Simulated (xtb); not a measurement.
F₆Sb, doublet, at a GFN2-xTB geometry of the parent anion SbF₆⁻, not relaxed for the neutral radical (a state made from the parent by changing its charge; the spin is typed, not shown lowest). Electronic smearing spreads the missing electron over several close-lying levels, so this is a fractionally occupied state, not a radical with one singly occupied orbital.

The xtb input:
```
$ xtb mol.xyz --gfn 1 --chrg 0 --uhf 1 --json

# file mol.xyz
7

F     -0.44409035    -1.33755003    -1.30118803
Sb     0.00000000    -0.00000000    -0.00000000
F      1.86128177    -0.22198035    -0.40706450
F      0.13326868    -1.35684607     1.34927937
F     -0.13326868     1.35684607    -1.34927937
F      0.44409035     1.33755003     1.30118803
F     -1.86128177     0.22198035     0.40706450
```

Q: Estimate the partial charges in atom order that GFN1-xTB run with xtb returns for this input.

A: F1 -0.16, Sb2 0.95, F3 -0.16, F4 -0.16, F5 -0.16, F6 -0.16, F7 -0.16

Q: Give the total energy at the level GFN1-xTB.

A: -33.2452 Eh

Q: What is the computed dipole moment (GFN1-xTB)?

A: 0.00 D
